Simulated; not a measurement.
Values are calculated unless marked as measured or tabulated.
Species: Co III. Configuration: [Ar] 3d7. Level of theory: Dirac Kohn-Sham, PBEsol, spin-unpolarised, spherical densities, point nucleus; open shells fill j = l - 1/2 first (a radial shooting solver on a logarithmic mesh with Libxc functionals).

Unscreened Slater integrals over Kohn-Sham orbitals (hartree). Large and small components are both included.

integral,value
"F0(3d5/2,3d5/2)",0.91157
"F2(3d5/2,3d5/2)",0.41526
"F4(3d5/2,3d5/2)",0.25708
"F0(3d5/2,3d3/2)",0.91391
"F2(3d5/2,3d3/2)",0.41633
"G2(3d5/2,3d3/2)",0.41599
"G4(3d5/2,3d3/2)",0.25755
"F0(3d5/2,3p3/2)",0.99518
"F2(3d5/2,3p3/2)",0.46485
"G1(3d5/2,3p3/2)",0.57612
"G3(3d5/2,3p3/2)",0.34751
"F0(3d5/2,3p1/2)",1.0005
"G3(3d5/2,3p1/2)",0.34898
"F0(3d3/2,3d3/2)",0.91626
"F2(3d3/2,3d3/2)",0.41743
"F0(3d3/2,3p3/2)",0.99798
"F2(3d3/2,3p3/2)",0.46628
"G1(3d3/2,3p3/2)",0.57762
"G3(3d3/2,3p3/2)",0.34847
"F0(3d3/2,3p1/2)",1.0033
"G1(3d3/2,3p1/2)",0.58104
"F0(3p3/2,3p3/2)",1.1025
"F2(3p3/2,3p3/2)",0.54994
"F0(3p3/2,3p1/2)",1.1090
"G2(3p3/2,3p1/2)",0.55270
"F0(3p1/2,3p1/2)",1.1157

Cost: the run behind this took 0.08 s on one thread (processor not recorded).
